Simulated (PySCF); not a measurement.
Isomers of C7H14O.

All values: PBE0/pcSseg-1 (PySCF) at GFN2-xTB geometries, gas phase, one conformer each.

Task: Rank by the lowest IAO charge on any atom, lowest value first.
A. `[CH3:1]/[CH:2]=[CH:3]/[CH2:4][O:5][CH:6]([CH3:7])[CH3:8]` with C2–C3–C4–O5 -129°, C3–C4–O5–C6 -168°, C4–O5–C6–C7 -75°
B. `[CH3:1][O:2][CH:3]1[CH2:4][CH2:5][CH2:6][CH2:7][CH2:8]1` with C1–O2–C3–C4 -75°, O2–C3–C4–C5 -176°, C3–C4–C5–C6 58°, C4–C5–C6–C7 -58°, C5–C6–C7–C8 57°
C. `[CH2:1]=[C:2]([CH2:3][OH:4])[C:5]([CH3:6])([CH3:7])[CH3:8]` with C1–C2–C3–O4 18°, C2–C3–O4–H 55°
D. `[CH3:1][CH2:2][O:3]/[CH:4]=[C:5](/[CH3:6])[CH2:7][CH3:8]` with C1–C2–O3–C4 -173°, C2–O3–C4–C5 -179°, C4–C5–C7–C8 98°

Result: C (-0.543 e), A (-0.438 e), D (-0.423 e), B (-0.399 e).

Task: Rank by HOMO energy, lowest first.
A. `[CH3:1][CH2:2][O:3]/[CH:4]=[C:5](/[CH3:6])[CH2:7][CH3:8]` with C1–C2–O3–C4 -173°, C2–O3–C4–C5 -179°, C4–C5–C7–C8 98°
B. `[CH3:1][C@@H:2]1[CH2:3][CH2:4][CH2:5][O:6][C@H:7]1[CH3:8]` with C1–C2–C3–C4 -178°, C2–C3–C4–C5 54°, C3–C4–C5–O6 -57°, C4–C5–O6–C7 61°
C. `[CH3:1][C@H:2]([CH2:3][OH:4])[CH:5]1[CH2:6][CH2:7][CH2:8]1` with C1–C2–C3–O4 -63°, C2–C3–O4–H 60°, C1–C2–C5–C6 -168°, C2–C5–C6–C7 133°, C5–C6–C7–C8 -12°, C6–C7–C8–C5 12°, C2–C5–C8–C7 -133°

Result: C (-7.55 eV), B (-7.07 eV), A (-5.91 eV).

All values together:

```
                     SMILES  μ (D)  HOMO (eV)  LUMO (eV)  lowest IAO charge (e)  highest IAO charge (e)  lowest Hirshfeld charge (e)  highest Hirshfeld charge (e)
        CCC[C@@H]1C[C@H]1OC   1.11      -7.06       1.64             -0.417 (C)              +0.156 (H)                   -0.142 (O)                    +0.050 (H)
            C[C@@H]1CCCOCC1   1.28      -7.06       1.50             -0.414 (C)              +0.145 (H)                   -0.147 (O)                    +0.042 (H)
            C=CC[C@H](CC)OC   1.31      -7.08       0.53             -0.419 (C)              +0.157 (H)                   -0.126 (O)                  +0.051 (C/H)
           C[C@H](CO)C1CCC1   1.60      -7.55       1.23             -0.548 (O)              +0.343 (H)                   -0.225 (O)                    +0.156 (H)
CO[C@@H]1C[C@@H](C)[C@@H]1C   1.12      -7.02       1.48             -0.416 (C)              +0.156 (H)                   -0.133 (O)                    +0.049 (H)
              C/C=C/COC(C)C   1.11      -7.03       0.56             -0.438 (C)              +0.151 (H)                   -0.137 (O)                    +0.051 (C)
                CC/C=C\COCC   0.96      -7.03       0.19             -0.436 (C)              +0.155 (H)                   -0.134 (O)                    +0.045 (H)
              CCO/C=C(/C)CC   1.32      -5.91       1.04             -0.423 (C)              +0.150 (H)                   -0.120 (C)                    +0.048 (H)
        C[C@@H]1CCCO[C@H]1C   1.32      -7.07       1.61             -0.424 (C)              +0.153 (H)                   -0.141 (O)                    +0.046 (C)
                 COC1CCCCC1   1.26      -7.11       1.47             -0.399 (O)              +0.156 (H)                   -0.141 (O)                    +0.049 (H)
            C=C(CO)C(C)(C)C   1.83      -7.18       0.44             -0.543 (O)              +0.346 (H)                   -0.223 (O)                    +0.159 (H)
```

Conformers: `[CH3:1][CH2:2][CH2:3][C@@H:4]1[CH2:5][C@H:6]1[O:7][CH3:8]` with C1–C2–C3–C4 -179°, C2–C3–C4–C5 152°, C5–C6–O7–C8 -82°; `[CH3:1][C@@H:2]1[CH2:3][CH2:4][CH2:5][O:6][CH2:7][CH2:8]1` with C1–C2–C3–C4 165°, C2–C3–C4–C5 54°, C3–C4–C5–O6 -72°, C4–C5–O6–C7 95°; `[CH2:1]=[CH:2][CH2:3][C@H:4]([CH2:5][CH3:6])[O:7][CH3:8]` with C1–C2–C3–C4 -127°, C2–C3–C4–C5 60°, C3–C4–C5–C6 172°, C3–C4–O7–C8 -78°; `[CH3:1][C@H:2]([CH2:3][OH:4])[CH:5]1[CH2:6][CH2:7][CH2:8]1` with C1–C2–C3–O4 -63°, C2–C3–O4–H 60°, C1–C2–C5–C6 -168°, C2–C5–C6–C7 133°, C5–C6–C7–C8 -12°, C6–C7–C8–C5 12°, C2–C5–C8–C7 -133°; `[CH3:1][O:2][C@@H:3]1[CH2:4][C@@H:5]([CH3:6])[C@@H:7]1[CH3:8]` with C1–O2–C3–C4 -77°, O2–C3–C4–C5 -127°, C3–C4–C5–C6 -108°, C4–C5–C7–C8 107°, O2–C3–C7–C5 129°; `[CH3:1]/[CH:2]=[CH:3]/[CH2:4][O:5][CH:6]([CH3:7])[CH3:8]` with C2–C3–C4–O5 -129°, C3–C4–O5–C6 -168°, C4–O5–C6–C7 -75°; `[CH3:1][CH2:2]/[CH:3]=[CH:4]\[CH2:5][O:6][CH2:7][CH3:8]` with C1–C2–C3–C4 -111°, C3–C4–C5–O6 -54°, C4–C5–O6–C7 -78°, C5–O6–C7–C8 77°; `[CH3:1][CH2:2][O:3]/[CH:4]=[C:5](/[CH3:6])[CH2:7][CH3:8]` with C1–C2–O3–C4 -173°, C2–O3–C4–C5 -179°, C4–C5–C7–C8 98°; `[CH3:1][C@@H:2]1[CH2:3][CH2:4][CH2:5][O:6][C@H:7]1[CH3:8]` with C1–C2–C3–C4 -178°, C2–C3–C4–C5 54°, C3–C4–C5–O6 -57°, C4–C5–O6–C7 61°; `[CH3:1][O:2][CH:3]1[CH2:4][CH2:5][CH2:6][CH2:7][CH2:8]1` with C1–O2–C3–C4 -75°, O2–C3–C4–C5 -176°, C3–C4–C5–C6 58°, C4–C5–C6–C7 -58°, C5–C6–C7–C8 57°; `[CH2:1]=[C:2]([CH2:3][OH:4])[C:5]([CH3:6])([CH3:7])[CH3:8]` with C1–C2–C3–O4 18°, C2–C3–O4–H 55°.

Timing: 11 timed runs behind this (PBE0/pcSseg-1 NMR shielding; inputs of 22 atoms) needed 33 to 93 s of wall time each (median 40 s), on one thread of various Arm Neoverse and Intel Xeon processors (where recorded). Some hosts were shared, so the times are rough.
